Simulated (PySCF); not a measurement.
Isomers of C10H14O, from PySCF, PBE0-D3(BJ)/def2-SVP geometry optimisation, gas phase. One conformer each, no zero-point energy, no frequencies.

Problem. Which isomer lies lowest at this level?
A. `[O:1]=[CH:2][C:3]1=[C:4]=[CH:5][CH2:6][CH2:7][CH2:8][CH2:9][CH2:10][CH2:11]1` with O1–C2–C3–C4 -178°, C4–C5–C6–C7 63°, C5–C6–C7–C8 -58°, C6–C7–C8–C9 96°, C7–C8–C9–C10 -143°: A = 1635, B = 821.4, C = 625.3 MHz, dipole 3.71 D
B. `[CH3:1][CH2:2][CH2:3][CH2:4][O:5][c:6]1[cH:7][cH:8][cH:9][cH:10][cH:11]1` with C1–C2–C3–C4 179°, C2–C3–C4–O5 180°, C3–C4–O5–C6 180°, C4–O5–C6–C7 180°: A = 4304, B = 397.1, C = 366.9 MHz, dipole 1.47 D
C. `[CH3:1][C:2]([CH3:3])([CH3:4])[c:5]1[cH:6][cH:7][c:8]([OH:9])[cH:10][cH:11]1` with C7–C8–O9–H 0° (4-tert-butylphenol): A = 2555, B = 641.9, C = 578.1 MHz, dipole 1.30 D
D. `[CH3:1][C:2]1([CH3:3])[C@@H:4]2[CH2:5][CH:6]=[C:7]([CH:8]=[O:9])[C@H:10]1[CH2:11]2` with C6–C7–C8–O9 -177°: A = 1671, B = 973.4, C = 844.1 MHz, dipole 3.49 D
E. `O=C1[C@H]2C[C@@H]3C[C@@H](C[C@H]1C3)C2`: A = 1701, B = 1231, C = 1228 MHz, dipole 3.18 D

Solution. E. That is `O=C1[C@H]2C[C@@H]3C[C@@H](C[C@H]1C3)C2`, 21.8 kcal/mol below the next.

```
                                SMILES                                                                           mapped SMILES      E (Eh)  relative (kcal/mol)  relative (kJ/mol)  dipole (D)
O=C1[C@H]2C[C@@H]3C[C@@H](C[C@H]1C3)C2  [O:1]=[C:2]1[C@H:3]2[CH2:4][C@@H:5]3[CH2:6][C@@H:7]([CH2:8][C@H:9]1[CH2:10]3)[CH2:11]2  -463.90312                  0.0                0.0        3.18
                   CC(C)(C)c1ccc(O)cc1            [CH3:1][C:2]([CH3:3])([CH3:4])[c:5]1[cH:6][cH:7][c:8]([OH:9])[cH:10][cH:11]1  -463.86844                 21.8               91.0        1.30
                         CCCCOc1ccccc1                [CH3:1][CH2:2][CH2:3][CH2:4][O:5][c:6]1[cH:7][cH:8][cH:9][cH:10][cH:11]1  -463.85430                 30.6              128.2        1.47
        CC1(C)[C@@H]2CC=C(C=O)[C@H]1C2      [CH3:1][C:2]1([CH3:3])[C@@H:4]2[CH2:5][CH:6]=[C:7]([CH:8]=[O:9])[C@H:10]1[CH2:11]2  -463.82270                 50.5              211.1        3.49
                      O=CC1=C=CCCCCCC1            [O:1]=[CH:2][C:3]1=[C:4]=[CH:5][CH2:6][CH2:7][CH2:8][CH2:9][CH2:10][CH2:11]1  -463.79397                 68.5              286.6        3.71
```

As drawn, the highest has cumulated double bonds and a C=C bond outside aromatic rings, which the lowest lacks.

Timing: 5 timed runs behind this (PBE0-D3(BJ)/def2-SVP geometry optimisation; inputs of 25 atoms) took 73 s to 7.4 min of wall time each (median 2.7 min), on 1 to 2 threads of various AMD EPYC, Arm Neoverse and Intel Xeon processors. The hosts were shared with other jobs.
